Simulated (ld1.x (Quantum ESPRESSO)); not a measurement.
# Pseudopotential generation for Np (Z = 93): TM, BLYP, scalar-relativistic.

The input file (ld1.x (Quantum ESPRESSO) 7.5):

```
&input
   title='Np', zed=93., rel=1, dft='BLYP', iswitch=3,
   config='[Rn] 5f4 6d1 7s1 7p1',
   nld=4, rlderiv=2.95, eminld=-6.0, emaxld=5.0, deld=0.02
 /
 &inputp
   pseudotype=2, tm=.true., lloc=2,
   nlcc=.false.,
   file_pseudopw='Np.UPF', file_wfcaegen='ae.wfc', file_wfcncgen='nc.wfc', file_beta='beta', file_chi='chi'
 /
4
6S  1  0   2.00   0.00  2.10  2.10  0.0
6P  2  1   6.00   0.00  2.70  2.70  0.0
5F  4  3   4.00   0.00  1.80  1.80  0.0
6D  3  2   1.00   0.00  2.70  2.70  0.0
 &test
   configts(1)='5f4 6s2 6p6 6d1 7s1 7p1'
 /
```

Command:

```bash
ld1.x < Np.in > Np.out
```

The program printed (shortened: banner, matrices, multipoles, cross overlaps and the repeated all-electron block are left out):

```
Program LD1 v.7.5
     --------------------------- All-electron run ----------------------------

     Np
     scalar relativistic calculation

     atomic number is 93.00
     dft =BLYP   lsd =0 sic =0 latt =0  beta=0.20 tr2=1.0E-14
     Exchange-correlation= BLYP
                           (   1   3   1   3   0   0   0)
     mesh =1293 r(mesh) = 101.23054 a.u. xmin = -7.00 dx = 0.01250
     1 Ry =  13.60569312 eV, c = 137.03599908

     n l     nl                  e(Ry)          e(Ha)          e(eV)
     1 0     1S 1( 2.00)     -8764.0776     -4382.0388   -119241.3506
     2 0     2S 1( 2.00)     -1645.5889      -822.7944    -22389.3773
     2 1     2P 1( 6.00)     -1360.8529      -680.4265    -18515.3471
     3 0     3S 1( 2.00)      -417.0812      -208.5406     -5674.6791
     3 1     3P 1( 6.00)      -338.3086      -169.1543     -4602.9234
     4 0     4S 1( 2.00)      -107.0967       -53.5483     -1457.1246
     4 1     4P 1( 6.00)       -81.3952       -40.6976     -1107.4384
     3 2     3D 1(10.00)      -271.3895      -135.6947     -3692.4421
     5 0     5S 1( 2.00)       -24.0515       -12.0258      -327.2377
     5 1     5P 1( 6.00)       -16.0602        -8.0301      -218.5106
     4 2     4D 1(10.00)       -56.0132       -28.0066      -762.0984
     6 0     6S 1( 2.00)        -3.7639        -1.8820       -51.2107
     5 2     5D 1(10.00)        -7.7761        -3.8880      -105.7991
     4 3     4F 1(14.00)       -29.2498       -14.6249      -397.9636
     6 1     6P 1( 6.00)        -1.8523        -0.9262       -25.2021
     5 3     5F 1( 4.00)        -0.4008        -0.2004        -5.4526
     6 2     6D 1( 1.00)        -0.2379        -0.1190        -3.2370
     7 0     7S 1( 1.00)        -0.3743        -0.1872        -5.0930
     7 1     7P 1( 1.00)        -0.1210        -0.0605        -1.6458

     final scf error:  3.2E-15 reached in  30 iterations

     Etot =  -57536.986673 Ry,  -28768.493337 Ha, -782830.583899 eV

     Ekin =   68087.880597 Ry,   34043.940299 Ha,  926382.808800 eV
     Encl = -146015.008175 Ry,  -73007.504088 Ha,-1986635.392587 eV
     Eh   =   21354.859047 Ry,   10677.429524 Ha,  290547.658883 eV
     Exc  =    -964.718142 Ry,    -482.359071 Ha,  -13125.658995 eV

     normalization and overlap integrals

     s(1S/1S) =  1.000000  <r> =   0.0134  <r2> =    0.0003  r(max) =   0.0080
     s(2S/2S) =  1.000000  <r> =   0.0563  <r2> =    0.0038  r(max) =   0.0476
     s(2P/2P) =  1.000000  <r> =   0.0527  <r2> =    0.0034  r(max) =   0.0405
     s(3S/3S) =  1.000000  <r> =   0.1454  <r2> =    0.0242  r(max) =   0.1343
     s(3P/3P) =  1.000000  <r> =   0.1500  <r2> =    0.0261  r(max) =   0.1377
     s(4S/4S) =  1.000000  <r> =   0.3145  <r2> =    0.1116  r(max) =   0.2989
     s(4P/4P) =  1.000000  <r> =   0.3395  <r2> =    0.1308  r(max) =   0.3222
     s(3D/3D) =  1.000000  <r> =   0.1365  <r2> =    0.0218  r(max) =   0.1127
     s(5S/5S) =  1.000000  <r> =   0.6524  <r2> =    0.4755  r(max) =   0.6172
     s(5P/5P) =  1.000000  <r> =   0.7354  <r2> =    0.6067  r(max) =   0.6907
     s(4D/4D) =  1.000000  <r> =   0.3520  <r2> =    0.1425  r(max) =   0.3222
     s(6S/6S) =  1.000000  <r> =   1.4351  <r2> =    2.3005  r(max) =   1.3230
     s(5D/5D) =  1.000000  <r> =   0.8616  <r2> =    0.8428  r(max) =   0.7826
     s(4F/4F) =  1.000000  <r> =   0.3474  <r2> =    0.1411  r(max) =   0.2808
     s(6P/6P) =  1.000000  <r> =   1.7792  <r2> =    3.5647  r(max) =   1.5760
     s(5F/5F) =  1.000000  <r> =   1.4053  <r2> =    2.4720  r(max) =   1.0176
     s(6D/6D) =  1.000000  <r> =   3.0980  <r2> =   11.4540  r(max) =   2.3219
     s(7S/7S) =  1.000000  <r> =   3.8849  <r2> =   17.0589  r(max) =   3.3364
     s(7P/7P) =  1.000000  <r> =   5.8148  <r2> =   38.7981  r(max) =   4.7942

     ------------------------ End of All-electron run ------------------------

     --------------------- Generating NC pseudopotential ---------------------

      Generating local pot.: lloc=2, matching radius rcloc =   2.7000

      Wfc   6S  rcut= 2.101  Using Troullier-Martins method

      Wfc   6P  rcut= 2.698  Using Troullier-Martins method

      Wfc   5F  rcut= 1.808  Using Troullier-Martins method

     ------------------- End of pseudopotential generation -------------------

     Computing logarithmic derivative in   2.96290

       Warning: n=4, l=3 expected 0 nodes, found 1
       Setting wfc to zero for this iteration
       (This warning will only be printed once per wavefunction)

       Warning: n=1, l=0 expected 0 nodes, found 1
       Setting wfc to zero for this iteration
       (This warning will only be printed once per wavefunction)

     Message from routine run_pseudo:
     Warning: convergence not achieved
     Computing logarithmic derivative in   2.96290
     Computing the partial wave expansion
     R is outside the sphere for l=    0 j= 0.00
     R is outside the sphere for l=    1 j= 0.00
       no projector for channel:   2
     R is outside the sphere for l=    3 j= 0.00

     ---------------------- Testing the pseudopotential ----------------------

     Np
     scalar relativistic calculation

     atomic number is 93.00   valence charge is 15.00
     dft =BLYP   lsd =0 sic =0 latt =0  beta=0.20 tr2=1.0E-14
     mesh =1293 r(mesh) = 101.23054 xmin = -7.00 dx = 0.01250

     n l     nl             e AE (Ry)        e PS (Ry)    De AE-PS (Ry)
     4 3     5F   1( 4.00)       -0.40076       -0.40076       -0.00000
     1 0     6S   1( 2.00)       -3.76391       -3.76391        0.00000
     2 1     6P   1( 6.00)       -1.85232       -1.85232        0.00000
     3 2     6D   1( 1.00)       -0.23792       -0.23792       -0.00000
     2 0     7S   1( 1.00)       -0.37433       -0.43864        0.06432  !
     3 1     7P   1( 1.00)       -0.12096       -0.12498        0.00402

     eps = 6.2E-10  iter =201

     Etot =  -57536.986673 Ry,  -28768.493337 Ha, -782830.583899 eV
     Etotps =  -122.129811 Ry,     -61.064906 Ha,   -1661.660732 eV

     Ekin =      61.289149 Ry,      30.644575 Ha,     833.881359 eV
     Encl =    -236.059103 Ry,    -118.029552 Ha,   -3211.747719 eV
     Ehrt =     105.135809 Ry,      52.567904 Ha,    1430.445550 eV
     Ecxc =     -13.638600 Ry,      -6.819300 Ha,    -185.562600 eV
     Epseu=     -38.857067 Ry,     -19.428533 Ha,    -528.677323 eV

     ---------------------- End of pseudopotential test ----------------------
```

Generation and configuration tests took about 4.1 s on one core of a shared server CPU.
